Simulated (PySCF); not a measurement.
Job file and geometry (Å, from GFN2-xTB) of an NMR shielding run on `O=C(/C=C/F)[SiH2]C[SiH3]`, C4H9FOSi2, GIAO PBE0/pcSseg-1 NMR shielding, non-relativistic, gas phase (PySCF); density fitting, a coarse starting grid and PySCF grid level 2 are the driver's defaults:

```
$ OMP_NUM_THREADS=1 python probes_run.py task.json out

{"job": {"kind": "nmr", "xc": "PBE0", "basis": "pcSseg-1"}, "charge": 0, "multiplicity": 1}
O     -1.437554    -0.510294    -1.989467
C     -1.062655    -0.608772    -0.835982
C     -1.805547     0.018062     0.274537
C     -2.949606     0.653525     0.055834
F     -3.657398     1.223185     1.031554
Si     0.554490    -1.558504    -0.410780
C      1.964463    -0.285010    -0.421027
Si     1.804201     1.175751     0.792042
H     -1.393683    -0.067438     1.267938
H     -3.409962     0.764628    -0.916690
H      0.386986    -2.158276     0.919152
H      0.736835    -2.585648    -1.436237
H      2.058508     0.117116    -1.431007
H      2.897875    -0.810544    -0.217724
H      1.682216     0.660062     2.158138
H      3.002426     2.013468     0.695430
H      0.621407     1.970720     0.454378
```

**Question.** Write the output of this run.

**Answer.** 
```
coarse grid: 15344 points
cycle   1  E = -910.9601917130  dE =  8.315e-01  |g| = 8.939e-01  |ddm| = 3.735e+00
cycle   2  E = -910.4177573580  dE =  5.424e-01  |g| = 1.828e+00  |ddm| = 2.951e+00
cycle   3  E = -911.1117667358  dE = -6.940e-01  |g| = 2.389e-01  |ddm| = 2.441e+00
cycle   4  E = -911.1214961273  dE = -9.729e-03  |g| = 1.067e-01  |ddm| = 2.746e-01
cycle   5  E = -911.1236508758  dE = -2.155e-03  |g| = 2.449e-02  |ddm| = 8.827e-02
cycle   6  E = -911.1237821489  dE = -1.313e-04  |g| = 9.918e-03  |ddm| = 2.680e-02
cycle   7  E = -911.1238032541  dE = -2.111e-05  |g| = 3.178e-03  |ddm| = 9.965e-03
cycle   8  E = -911.1238053893  dE = -2.135e-06  |g| = 1.004e-03  |ddm| = 3.377e-03
final grid: 139848 points
cycle   9  E = -911.1872829779  dE = -1.086e-05  |g| = 1.293e-02  |ddm| = 2.438e-02
cycle  10  E = -911.1871844344  dE =  9.854e-05  |g| = 2.613e-02  |ddm| = 3.269e-02
cycle  11  E = -911.1873151238  dE = -1.307e-04  |g| = 2.289e-03  |ddm| = 2.323e-02
cycle  12  E = -911.1873162263  dE = -1.102e-06  |g| = 3.272e-04  |ddm| = 1.912e-03
cycle  13  E = -911.1873162428  dE = -1.649e-08  |g| = 1.223e-04  |ddm| = 3.237e-04
cycle  14  E = -911.1873162454  dE = -2.672e-09  |g| = 2.840e-05  |ddm| = 1.137e-04
cycle  15  E = -911.1873162456  dE = -1.537e-10  |g| = 1.318e-05  |ddm| = 3.193e-05
converged SCF energy = -911.1873162456

GIAO shielding tensors (ppm)
atom      isotropic    diamagn.    paramagn.     s11        s22        s33       span
  0 O     -458.793     399.662    -858.455  -1321.636   -451.832    397.090   1718.726
  1 C      -45.607     252.461    -298.068   -150.960    -89.551    103.690    254.650
  2 C       67.052     260.858    -193.806    -29.925     90.235    140.846    170.771
  3 C       14.893     250.153    -235.260    -66.456     31.385     79.750    146.206
  4 F      284.905     468.909    -184.003    144.979    264.754    444.983    300.004
  5 Si     398.847     881.235    -482.388    384.990    397.173    414.378     29.388
  6 C      200.723     257.278     -56.555    191.831    199.092    211.245     19.413
  7 Si     422.560     880.303    -457.743    398.925    405.245    463.510     64.585
  8 H       25.204      33.641      -8.437     19.190     25.430     30.992     11.802
  9 H       23.991      29.695      -5.704     21.168     23.834     26.971      5.803
 10 H       27.140      30.082      -2.942     24.553     25.773     31.094      6.541
 11 H       27.449      29.456      -2.007     24.426     24.974     32.948      8.522
 12 H       31.655      31.931      -0.276     26.635     28.606     39.722     13.087
 13 H       31.815      29.535       2.280     26.449     28.593     40.403     13.953
 14 H       27.636      29.949      -2.313     24.713     25.845     32.350      7.636
 15 H       27.540      28.976      -1.436     23.807     25.268     33.544      9.737
 16 H       27.672      30.827      -3.154     23.914     27.150     31.952      8.038
```

Size and cost of the density-fitted run: 195 basis functions, 92 s wall time on 1 thread of an Intel Xeon, shared host; peak memory 0.87 GiB.
